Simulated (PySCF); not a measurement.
# What settings do to a single point of ReO3(CN)

The sound run of ReO3(CN) (singlet) uses PySCF 2.14.0, RKS B3LYP, Re def2-SVP with ECP60, O def2-SVP, C def2-SVP, N def2-SVP; non-relativistic Hamiltonian with scalar-relativistic core potentials where named; density fitting; no spin-orbit coupling, grid (50, 194), threshold 1e-8 Eh and 55 cycles, at the relaxed geometry:

```xyz
6

Re    0.0000   -0.0954   -0.2385
O     1.4044    0.0788   -1.1862
O     0.0000    0.9990    1.0667
O    -1.4044    0.0788   -1.1862
C     0.0000   -2.0018    0.5383
N     0.0000   -3.0789    0.9797
```

There Re1 has a Mulliken charge of 1.25 e and the dipole about the centre of mass is 0.73 D. Each run below changes one thing and starts from free metal ions and neutral atoms unless it says otherwise; with 55 cycles, smearing, a level shift and second-order steps follow where DIIS fails, and their cycles count. Energy shifts count from the sound run.

| change | outcome | cycles | energy shift (eV) | largest force component (eV/Å) | charge on Re1 (e) | dipole about the centre of mass (D) |
| --- | --- | --- | --- | --- | --- | --- |
| grid (30, 86) | converged | 11 | 0.0567 | 0.14 | 1.25 | 0.73 |

(1) One further run converged with energy shift (eV) 1.75, largest force component (eV/Å) 9.79, charge on Re1 (e) 1.26, dipole about the centre of mass (D) 0.73. Which change was it?
A. O2 put 1.1 Å from Re1, limit 68 cycles
B. start from a density of up to 30 smeared cycles (not counted)
C. all coordinates × 0.94

(2) And the other changes listed?

Unsound on purpose, so not properties of the compound: O2 put 1.1 Å from Re1, limit 68 cycles.

Forces carry noise of the integration grid, about 0.01 to 0.03 eV/Å.

## Answers

(1) C.

(2) 
| change | outcome | cycles | energy shift (eV) | largest force component (eV/Å) | charge on Re1 (e) | dipole about the centre of mass (D) |
| --- | --- | --- | --- | --- | --- | --- |
| O2 put 1.1 Å from Re1, limit 68 cycles | converged | 11 | 34.44 | 159.50 | 1.11 | 5.09 |
| start from a density of up to 30 smeared cycles (not counted) | converged | 9 | 0.0000 | 0.02 | 1.25 | 0.73 |

Run times: 6 timed runs behind this (inputs of 6 atoms) took 2.1 to 74 s of wall time each (median 3 s), on 2 threads of Intel Xeon 6975P-C (Granite Rapids). The hosts were shared with other jobs, which can slow a run.
